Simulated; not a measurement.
One reagent, a row of partners

Four-centre ligand exchange: H₂ meets different compounds of Si. Each row is one chosen step, not always the lowest open to these reactants.

Gas-phase electronic energies, without zero-point energy, by CCSD(T) at an estimated basis limit (MP2 extrapolated from triple and quadruple zeta, plus CCSD(T) − MP2 in triple zeta); the program, def2-TZVPP and QZVPP, frozen cores, on PBE0-D4/def2-TZVP structures. Extrapolation: Hartree–Fock as exp(−7.88 √X), correlation as X^−2.97. All energies, in kJ/mol, count from the separated reactants, without counterpoise correction; the start and end structures are the complexes reached by relaxing down from the saddle, and deeper ones may exist. Brackets give SMILES, or, where every atom is bracketed, only which atoms are joined. Steps whose reference was doubtful or whose search ended elsewhere are left out.

| reactants | products | broken | formed | start structure | saddle | end structure | saddle by PBE0-D4/TZ |
| --- | --- | --- | --- | --- | --- | --- | --- |
| Si₂H₄F₂ ([F][SiH]([F])[SiH3]) + H₂ | SiH₂F₂ ([F][SiH2][F]) + SiH₄ | H–H, Si–Si | H–Si, H–Si | -2.6 | 248.0 | -38.1 | 221.4 |
| Si₂H₃F₃ ([F][Si]([F])([F])[SiH3]) + H₂ | SiHF₃ ([F][SiH]([F])[F]) + SiH₄ | H–H, Si–Si | H–Si, H–Si | -2.7 | 291.8 | -33.4 | 262.2 |
| C₂H₇ClSi (CC[SiH2]Cl) + H₂ | SiH₃Cl ([SiH3][Cl]) + C₂H₆ (CC) | C–Si, H–H | C–H, H–Si | -2.2 | 287.8 | -25.9 | 263.5 |
| CH₈N₂Si ([CH3][NH][SiH2][NH2]) + H₂ | SiNH₅ ([NH2][SiH3]) + CH₅N ([CH3][NH2]) | H–H, N–Si | H–N, H–Si | -3.5 | ? | 24.4 | 175.8 |
| SiH₃Br ([SiH3][Br]) + H₂ | SiH₄ + HBr | Br–Si, H–H | Br–H, H–Si | -2.0 | 224.4 | 67.3 | 201.8 |
| SiHCl₃O ([OH][Si]([Cl])([Cl])[Cl]) + H₂ | SiHCl₃ ([Cl][SiH]([Cl])[Cl]) + H₂O | H–H, O–Si | H–O, H–Si | -2.2 | 238.8 | 70.7 | 215.3 |

(1) Fit a straight line of the saddle against the PBE0-D4 saddle to the 5 complete rows, and use it to predict the missing value.

(2) How do the PBE0-D4 saddles lie against the coupled-cluster estimate?

The T1 diagnostic stays at or below 0.014. The filled d shells of Br are correlated in sets not built for that, so values that involve them are less sure.

For scale, one of the runs: CCSD(T)/def2-TZVPP, 275 basis functions, launched by `dft run in.yaml --threads 8 --pin off --events-out ev --progress --plain --max-ram 19148MiB`. Time: 82 s of wall clock on 8 CPU threads of an Arm Neoverse V2; the host was shared. Peak host memory: 7.6 GiB.

## Answers

(1) Means: x̄ = 232.8, ȳ = 258.2. Σ(x − x̄)(y − ȳ) = 3400 and Σ(x − x̄)² = 3204, so the slope is 1.061 (correlation 1.00). For x = 175.8: y = 258.2 + 1.061 × (175.8 − (232.8)) = 197.7 kJ/mol. The calculation gives 202.4 kJ/mol, so the line misses by 4.7 kJ/mol (this x lies outside the fitted range).

Above its own start structure that saddle lies 205.9 kJ/mol.

(2) All lower, by 22.6 to 29.6 kJ/mol.
